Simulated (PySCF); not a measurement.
Ga(F)(OH)2(SH2) (FGaH4O2S), SMILES S.[OH][Ga]([OH])[F] (of its parts, which are bonded in the computed structure), neutral, multiplicity 1.

Coordinates come from a B3LYP-D3(BJ)/def2-SVP optimisation. The structure was generated by enumeration; whether it is a known compound was not checked. The values are those of a single conformer.

Two levels are set side by side: PBE/def2-TZVP (PySCF) and M06-2X/def2-TZVP (PySCF). Same geometry, gas phase. Differences are taken from unrounded values.

```tsv
quantity	M06-2X	PBE	PBE minus M06-2X
orbital gap (eV)	10.47	5.43	-5.04
highest occupied level (eV)	-10.12	-6.87	3.24
lowest empty level (eV)	0.35	-1.45	-1.80
dipole moment (D)	2.44	2.37	-0.07
mean polarisability (bohr³)	51.0	56.1	5.0
```

PBE's occupied levels lie high since its potential decays too fast outside the molecule; exact exchange lowers them and widens the gap. PBE's more diffuse valence density responds more strongly to a field. Differences between two approximate levels are no errors against the true value.

Rough cost on one machine, each run with all the roots and properties that it gave: M06-2X against PBE about 3 times.
